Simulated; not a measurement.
Consider the cleavage of the Ge–B bond: `C[BH][GeH2][Cl]` + HBr → `[Cl][GeH2][Br]` + `BC`.

Calculated with an electronic-structure code (gas phase, PBE0-D4/def2-TZVP geometries, no zero-point term in ΔE). CCSD(T)/CBS adds triple-zeta CCSD(T) − MP2 to the extrapolated MP2 energy (def2 sets, frozen cores). This one scheme is used for every species. Functionals use def2-TZVPP. B3LYP here is the variant with VWN-RPA as its local correlation; programs differ in this. For Br, Ge outer-core shells are correlated without core-valence functions, which leaves a few kJ/mol of doubt a bond. Scalar relativity is left out up to krypton. Each species was taken in one conformer, which may not be the lowest.

```json
{"level": "r2SCAN-D4", "ΔE (kJ/mol)": "-75.9", "difference from CCSD(T)/CBS": "-1.9"}
{"level": "B3LYP-D4", "ΔE (kJ/mol)": "-77.5", "difference from CCSD(T)/CBS": "-3.5"}
{"level": "ωB97M-V", "ΔE (kJ/mol)": "-78.5", "difference from CCSD(T)/CBS": "-4.5"}
{"level": "B2PLYP", "ΔE (kJ/mol)": "-81.7", "difference from CCSD(T)/CBS": "-7.7"}
{"level": "PBE", "ΔE (kJ/mol)": "-70.4", "difference from CCSD(T)/CBS": "3.6"}
{"level": "r2SCAN", "ΔE (kJ/mol)": "-76.8", "difference from CCSD(T)/CBS": "-2.8"}
{"level": "PBE0", "ΔE (kJ/mol)": "-75.6", "difference from CCSD(T)/CBS": "-1.6"}
{"level": "HF/def2-TZVPP", "ΔE (kJ/mol)": "-100.1", "difference from CCSD(T)/CBS": "-26.1"}
{"level": "MP2/def2-TZVPP", "ΔE (kJ/mol)": "-81.3", "difference from CCSD(T)/CBS": "-7.3"}
{"level": "SCS-MP2/def2-TZVPP", "ΔE (kJ/mol)": "-83.3", "difference from CCSD(T)/CBS": "-9.3"}
{"level": "CCSD/def2-TZVPP", "ΔE (kJ/mol)": "-75.6", "difference from CCSD(T)/CBS": "-1.6"}
{"level": "CCSD(T)/def2-TZVPP", "ΔE (kJ/mol)": "-73.9", "difference from CCSD(T)/CBS": "0.1"}
{"level": "MP2/def2-QZVPP", "ΔE (kJ/mol)": "-81.6", "difference from CCSD(T)/CBS": "-7.6"}
{"level": "SCS-MP2/def2-QZVPP", "ΔE (kJ/mol)": "-83.7", "difference from CCSD(T)/CBS": "-9.7"}
{"level": "HF/CBS(def2)", "ΔE (kJ/mol)": "-100.8", "difference from CCSD(T)/CBS": "-26.8"}
{"level": "MP2/CBS(def2)", "ΔE (kJ/mol)": "-81.4", "difference from CCSD(T)/CBS": "-7.4"}
{"level": "CCSD(T)/CBS", "ΔE (kJ/mol)": "-74.0", "difference from CCSD(T)/CBS": "0"}
```

Largest T1 diagnostic among the species: 0.011.

From PBE to PBE0 (25 % exact exchange), in def2-TZVPP and without D4, ΔE moves by −5.2 kJ/mol. In def2-TZVPP, CCSD(T) changes the Hartree–Fock value by +26.2 kJ/mol (the triples alone add +1.7 kJ/mol) and MP2 changes it by +18.8 kJ/mol. The D4 term adds +3.1 kJ/mol with B3LYP and +2.0 kJ/mol with PBE0; it sums over pairs of atoms, weighted by their polarisabilities, and B3LYP, whose exchange is more repulsive, gets the larger term.

CCSD(T)/CBS has its own doubt, a few kJ/mol and more with outer-core shells, so smaller differences from it don't rank the levels.

Wall-clock times of runs on species here (2 to 10 atoms): PBE0-D4/def2-TZVPP single point (4 runs), 0.5 to 3.3 s each on 2 to 4 threads; B97M-V/def2-TZVPP single point (3 runs), 1.4 to 6 s each on 2 threads; wB97M-V/def2-TZVPP single point (4 runs), 1.5 to 9.5 s each on 2 to 4 threads; CCSD(T)/def2-QZVPP single point (2 runs), 6.5 s each on 2 threads, plus one NVIDIA H100 GPU for one of the runs; MP2/def2-QZVPP single point (2 runs), 15 to 19 s each on 2 to 4 threads; PBE0-D4/def2-TZVP vibrational analysis (3 runs), 3.5 to 70 s each on 2 threads. They ran on AMD EPYC 7R13 or Arm Neoverse V2 (where recorded). Some hosts and some GPUs were shared with other jobs. The program was a development build.
